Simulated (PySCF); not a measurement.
H₃O₃Si (SMILES O[Si](O)O), doublet, at a GFN2-xTB geometry; CCSD/STO-3G in PySCF.

A correct input:

Input for PySCF:
```python
from pyscf import gto, scf, cc

mol = gto.M(
    atom='''
O    -0.84317475   -0.87603590   -0.91455838
Si   -0.16941596   -0.08038194    0.34291190
O    -0.28508537    1.51773913   -0.03316397
O     1.37066024   -0.57947772    0.49097699
H    -1.58178239   -0.47345656   -1.36288875
H     0.23413609    2.15205276    0.45211068
H     1.78026866   -1.05105329   -0.23602572
''',
    basis='sto-3g',
    spin=1,
    verbose=4,
)

mf = scf.UHF(mol)
mf.kernel()

mycc = cc.CCSD(mf)
mycc.kernel()
print('E(CCSD) = %.10f' % mycc.e_tot)
```

It converges to -509.01663 Eh.

Edit:
```diff
     basis='sto-3g',
-    spin=1,
+    spin=3,
 )
```

**Question.** What happens when this is run?

**Answer.** The spin was typed as 3, another state of the same parity. The run ends without an error, but with the wrong result: -508.62820 Eh against -509.01663 Eh for the correct input (243.7 kcal/mol). Signs: electrons (alpha, beta) 22, 19 in place of 21, 20; <S^2> 3.75 in place of 0.76.

Edit:
```diff
     basis='sto-3g',
-    spin=1,
 )
```

**Question.** Predict the outcome of the edited job.

**Answer.** spin was left out for an open shell. The program stops before any SCF cycle: `RuntimeError: Electron number 41 and spin 0 are not consistent`.

Edit:
```diff
-O    -0.28508537    1.51773913   -0.03316397
+O    -0,28508537    1.51773913   -0.03316397
```

**Question.** What happens when this is run?

**Answer.** A coordinate of atom 3 has a decimal comma. The run ends without an error, but with the wrong result: -508.83797 Eh against -509.01663 Eh for the correct input (112.1 kcal/mol). Signs: nuclear repulsion 110.13 Eh in place of 178.83 Eh; <S^2> 1.91 in place of 0.76.

Edit:
```diff
-O    -0.28508537    1.51773913   -0.03316397
+0    -0.28508537    1.51773913   -0.03316397
```

**Question.** Predict the outcome of the edited job.

**Answer.** The element symbol of atom 3 was typed as 0. The program stops before any SCF cycle: `pyscf.lib.exceptions.BasisNotFoundError: Basis set not found for X in sto-3g`.
